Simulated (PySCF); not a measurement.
Isomers of C5H6F3NO, mass 153.040 u with the commonest isotopes. Method: PBE0/pcSseg-1 in PySCF (dipole) on a GFN2-xTB geometry, gas phase. One conformer each, none proved a minimum here; rigid rotors.

Question: Order these by dipole moment, largest first.
A. `[F:1][C:2]([F:3])([F:4])[O:5][C:6]1=[CH:7][CH2:8][NH:9][CH2:10]1` with C2–O5–C6–C7 -3°, C6–C7–C8–N9 13°, C7–C8–N9–C10 -20°, C8–N9–C10–C6 20°, O5–C6–C10–N9 168°
B. `[O:1]=[C:2]1[CH2:3][C@@H:4]([C:5]([F:6])([F:7])[F:8])[CH2:9][NH:10]1` with O1–C2–C3–C4 -167°, C2–C3–C4–C5 -144°, C3–C4–C9–N10 24°, C4–C9–N10–C2 -17°
C. `[CH2:1]=[N:2]/[C:3](=[CH:4]/[C:5]([F:6])([F:7])[F:8])[O:9][CH3:10]` with C1–N2–C3–C4 47°, N2–C3–O9–C10 4°
D. `[CH3:1]/[CH:2]=[N:3]/[CH:4]=[CH:5]/[O:6][C:7]([F:8])([F:9])[F:10]` with C2–N3–C4–C5 180°, C4–C5–O6–C7 0°
E. `[CH2:1]=[CH:2][CH2:3][NH:4][C:5](=[O:6])[C:7]([F:8])([F:9])[F:10]` with C1–C2–C3–N4 -124°, C2–C3–N4–C5 -110°, C3–N4–C5–O6 -3°

Answer: C (5.16 D), E (4.07 D), B (2.94 D), D (2.72 D), A (1.84 D).

Question: Order these by rotational constant C, smallest first.
A. `[O:1]=[C:2]1[CH2:3][C@@H:4]([C:5]([F:6])([F:7])[F:8])[CH2:9][NH:10]1` with O1–C2–C3–C4 -167°, C2–C3–C4–C5 -144°, C3–C4–C9–N10 24°, C4–C9–N10–C2 -17°
B. `[CH2:1]=[CH:2][CH2:3][NH:4][C:5](=[O:6])[C:7]([F:8])([F:9])[F:10]` with C1–C2–C3–N4 -124°, C2–C3–N4–C5 -110°, C3–N4–C5–O6 -3°
C. `[CH2:1]=[N:2]/[C:3](=[CH:4]/[C:5]([F:6])([F:7])[F:8])[O:9][CH3:10]` with C1–N2–C3–C4 47°, N2–C3–O9–C10 4°
D. `[CH3:1]/[CH:2]=[N:3]/[CH:4]=[CH:5]/[O:6][C:7]([F:8])([F:9])[F:10]` with C2–N3–C4–C5 180°, C4–C5–O6–C7 0°

Answer: D (513.5 MHz), B (612.9 MHz), C (712.5 MHz), A (741.0 MHz).

Question: Order these by out-of-plane moment Σ m c² = (Ia + Ib − Ic)/2, smallest first.
A. `[CH2:1]=[CH:2][CH2:3][NH:4][C:5](=[O:6])[C:7]([F:8])([F:9])[F:10]` with C1–C2–C3–N4 -124°, C2–C3–N4–C5 -110°, C3–N4–C5–O6 -3°
B. `[O:1]=[C:2]1[CH2:3][C@@H:4]([C:5]([F:6])([F:7])[F:8])[CH2:9][NH:10]1` with O1–C2–C3–C4 -167°, C2–C3–C4–C5 -144°, C3–C4–C9–N10 24°, C4–C9–N10–C2 -17°
C. `[F:1][C:2]([F:3])([F:4])[O:5][C:6]1=[CH:7][CH2:8][NH:9][CH2:10]1` with C2–O5–C6–C7 -3°, C6–C7–C8–N9 13°, C7–C8–N9–C10 -20°, C8–N9–C10–C6 20°, O5–C6–C10–N9 168°
D. `[CH3:1]/[CH:2]=[N:3]/[CH:4]=[CH:5]/[O:6][C:7]([F:8])([F:9])[F:10]` with C2–N3–C4–C5 180°, C4–C5–O6–C7 0°

Answer: D (45.06 u·Å²), C (48.54 u·Å²), B (50.10 u·Å²), A (61.79 u·Å²).

```
                  SMILES  point group  Ia (u·Å²)  Ib (u·Å²)  Ic (u·Å²)      κ  μa (D)  μb (D)  μc (D)
O=C1C[C@@H](C(F)(F)F)CN1           C1     172.83     609.41     682.05  -0.92    1.09    2.60    0.84
       FC(F)(F)OC1=CCNC1           C1     153.61     637.26     693.79  -0.95    1.61    0.36    0.83
     C/C=N/C=C/OC(F)(F)F           Cs     123.99     950.38     984.26  -0.99    2.60    0.81    0.00
      C=CCNC(=O)C(F)(F)F           C1     179.79     768.37     824.58  -0.96    3.25    2.24    0.98
    C=N/C(=C/C(F)(F)F)OC           C1     233.11     573.16     709.27  -0.77    4.87    1.56    0.70
```

Time and hardware: 5 timed runs behind this (PBE0/pcSseg-1 NMR shielding; inputs of 16 atoms) took 27 s to 2.1 min of wall time each (median 59 s), on one thread of various Arm Neoverse and Intel Xeon processors (where recorded). Some hosts were shared, so the times are rough.
